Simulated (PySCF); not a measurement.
C2H9BClN, singlet, at a GFN2-xTB geometry.

Here is a job for PySCF.
```python
from pyscf import gto, scf, dft, solvent

mol = gto.Mole()
mol.atom = '''
    B     0.911882    0.474764    0.625510
    H     0.752248    0.897975    1.722250
    H     2.040067    0.274433    0.318112
    Cl    0.087798    1.552986   -0.609117
    C     0.256078   -1.566883   -0.789023
    N     0.119738   -0.951969    0.532564
    C    -1.291461   -0.817589    0.898295
    H    -0.281642   -2.515260   -0.839374
    H    -0.147049   -0.874243   -1.526599
    H     1.308151   -1.731950   -1.008966
    H     0.580473   -1.546368    1.219088
    H    -1.809677   -1.775409    0.826677
    H    -1.748816   -0.098692    0.219844
    H    -1.371595   -0.434458    1.912824
'''
mol.basis = '6-31g'
mol.charge = 0
mol.spin = 0
mol.verbose = 3
mol.build()

mf = dft.RKS(mol)
mf.xc = 'pbe'
mf = mf.PCM()
mf.with_solvent.method = 'IEF-PCM'
mf.with_solvent.eps = 4.7113
mf.kernel()
```

Task: Give the Mulliken (on the basis functions themselves) charges in atom order at the level PBE/6-31G, IEF-PCM(chloroform) in PySCF.

Result: B1 0.00, H2 -0.04, H3 -0.04, Cl4 -0.28, C5 -0.32, N6 -0.59, C7 -0.32, H8 0.19, H9 0.21, H10 0.20, H11 0.39, H12 0.19, H13 0.21, H14 0.20

Task: What is the computed nuclear repulsion energy (PBE/6-31G, IEF-PCM(chloroform))?

Result: 236.7883 Eh

Task: Predict the HOMO-LUMO gap from PBE/6-31G, IEF-PCM(chloroform).

Result: 6.95 eV

Task: What is the computed total energy (PBE/6-31G, IEF-PCM(chloroform))?

Result: -620.990423 Ha

Task: Predict the number of basis functions from PBE/6-31G, IEF-PCM(chloroform).

Result: 67
